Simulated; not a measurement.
The numbers below are computed, except where a source is named.
Neutral lawrencium, 103 electrons, occupied as [Rn] 5f13 6d0.5 7s1 7p2.5 (fractional occupations, a model configuration). Level of theory: Dirac Kohn-Sham, PBE, spin-unpolarised, spherical densities, point nucleus; open shells are shared between the two j in proportion to 2j + 1 (a radial shooting solver on a logarithmic mesh with Libxc functionals).

Unscreened Slater integrals over Kohn-Sham orbitals (eV). Large and small components are both included.

integral,value
"F0(7p3/2,7p3/2)",5.1840
"F2(7p3/2,7p3/2)",2.8104
"F0(7p3/2,7p1/2)",5.6492
"G2(7p3/2,7p1/2)",2.7867
"F0(7p3/2,6d5/2)",6.2664
"F2(7p3/2,6d5/2)",2.2809
"G1(7p3/2,6d5/2)",1.4673
"G3(7p3/2,6d5/2)",1.0657
"F0(7p3/2,6d3/2)",6.3348
"F2(7p3/2,6d3/2)",2.1460
"G1(7p3/2,6d3/2)",1.1820
"G3(7p3/2,6d3/2)",0.89530
"F0(7p1/2,7p1/2)",6.3310
"F0(7p1/2,6d5/2)",7.3703
"G3(7p1/2,6d5/2)",1.9016
"F0(7p1/2,6d3/2)",7.4879
"G1(7p1/2,6d3/2)",2.4611
"F0(6d5/2,6d5/2)",9.9060
"F2(6d5/2,6d5/2)",5.1047
"F4(6d5/2,6d5/2)",3.3421
"F0(6d5/2,6d3/2)",10.257
"F2(6d5/2,6d3/2)",5.2818
"G2(6d5/2,6d3/2)",5.2623
"G4(6d5/2,6d3/2)",3.4523
"F0(6d3/2,6d3/2)",10.651
"F2(6d3/2,6d3/2)",5.5177

Time and hardware: the run behind this took 0.28 s of wall time on one thread (processor not recorded).
